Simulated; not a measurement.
Values are calculated unless marked as measured or tabulated.
Ni+, configuration [Ne] 3s2 3p5.75 3d9 4p0.25 (fractional occupations, a model configuration). Code: a radial shooting solver on a logarithmic mesh with Libxc functionals. Model: non-relativistic Kohn-Sham, XLYP, spin-polarised, spherical densities, point nucleus; open shells are filled with parallel spins first.

Local quantities along the radius. ELF = 1/(1 + alpha^2) is the electron localisation function; alpha = (tau - tau_W)/tau_unif compares the Pauli kinetic energy density with that of the uniform gas (summed over spins); -r V(r) is the screened charge that the Kohn-Sham potential of spin up presents (atomic units); 4 pi r^2 rho is in e/bohr; s = |grad rho|/(2 (3 pi^2)^(1/3) rho^(4/3)) is the reduced gradient.

r (bohr)    ELF    alpha  -r V(r)  4 pi r^2 rho       s
0.001786  1.000  0.01486    27.86        0.5425  0.3803
0.002047  1.000  0.01516    27.83        0.7018  0.3821
0.002364  1.000  0.01552    27.79        0.9196  0.3843
0.002708  1.000  0.01593    27.76         1.184  0.3868
0.003128  1.000  0.01644    27.71         1.542  0.3898
0.003583  1.000  0.01702    27.66         1.973  0.3931
0.004138  1.000  0.01774    27.61         2.552  0.3971
0.004741  1.000  0.01857    27.54         3.238  0.4015
0.005432  1.000  0.01957    27.47         4.089  0.4066
0.006273  1.000  0.02085    27.38         5.203  0.4128
0.007187  1.000  0.02235    27.28         6.488  0.4197
0.0083    0.999  0.02433    27.16         8.132  0.4282
0.009509  0.999  0.02667    27.04         9.976  0.4376
0.01098   0.999  0.02984    26.88         12.26  0.4493
0.01258   0.999  0.03372    26.71         14.71  0.4622
0.01441   0.999  0.03880    26.52         17.44  0.4773
0.01665   0.998  0.04603    26.30         20.55  0.4962
0.01907   0.997  0.05541    26.05         23.58  0.5171
0.02203   0.995  0.06942    25.76         26.72  0.5432
0.02524   0.992  0.08859    25.45         29.42  0.5720
0.02914   0.986   0.1189    25.08         31.73  0.6073
0.03339   0.974   0.1628    24.69         33.16  0.6452
0.03825   0.949   0.2312    24.26         33.70  0.6864
0.04418   0.892   0.3474    23.76         33.22  0.7300
0.05062   0.786   0.5221    23.24         31.89  0.7634
0.05845   0.609   0.8017    22.63         29.92  0.7747
0.06697   0.432    1.147    22.01         28.05  0.7416
0.07734   0.311    1.488    21.28         26.76  0.6438
0.08861   0.281    1.598    20.55         26.77  0.5074
0.1015    0.331    1.420    19.77         28.24  0.3788
0.1172    0.463    1.077    18.91         31.17  0.3025
0.1343    0.617   0.7881    18.05         34.48  0.2963
0.1551    0.741   0.5909    17.08         37.31  0.3406
0.1777    0.801   0.4981    16.11         38.11  0.4128
0.2053    0.810   0.4847    15.05         36.18  0.5107
0.2352    0.755   0.5694    14.02         31.88  0.6152
0.2694    0.600   0.8167    12.97         26.22  0.7106
0.3111    0.351    1.359    11.83         20.56  0.7366
0.3565    0.209    1.943    10.74         17.11  0.6063
0.4117    0.219    1.889    9.597         16.21  0.3618
0.4717    0.370    1.304    8.579         17.46  0.2281
0.5447    0.591   0.8319    7.508         19.45  0.2359
0.6241    0.718   0.6263    6.503         20.43  0.3119
0.715     0.763   0.5570    5.552         19.66  0.4101
0.8257    0.754   0.5719    4.652         17.01  0.5252
0.946     0.699   0.6558    3.928         13.50  0.6446
1.093     0.591   0.8311    3.302         9.687  0.7843
1.252     0.451    1.104    2.835         6.618  0.9283
1.446     0.298    1.536    2.454         4.200   1.090
1.656     0.187    2.084    2.182         2.654   1.249
1.897     0.117    2.750    1.978         1.650   1.421
2.191     0.073    3.564    1.816        0.9863   1.633
2.511     0.048    4.437    1.701        0.5987   1.878
2.899     0.033    5.430    1.610        0.3471   2.192
3.322     0.025    6.263    1.539        0.2041   2.549
3.836     0.021    6.808    1.470        0.1142   3.030
4.395     0.020    7.041    1.404       0.06403   3.676
5.035     0.018    7.375    1.347       0.03412   4.648
5.815     0.014    8.502    1.322       0.01609   6.305
6.662     0.008    11.31    1.327      0.007003   9.069
7.694     0.003    18.79    1.250      0.002393   14.64
8.815     0.001    37.23    1.158     0.0006900   24.74
10.18     0.000    94.71    1.112     0.0001413   46.76

On this mesh the ELF has minima near r = 0.089, 0.36 bohr, which separate the shells, and maxima near 0.21 (0.81), 0.71 (0.76).

Cost: the run behind this took 0.25 s (wall time) on one thread (processor not recorded).
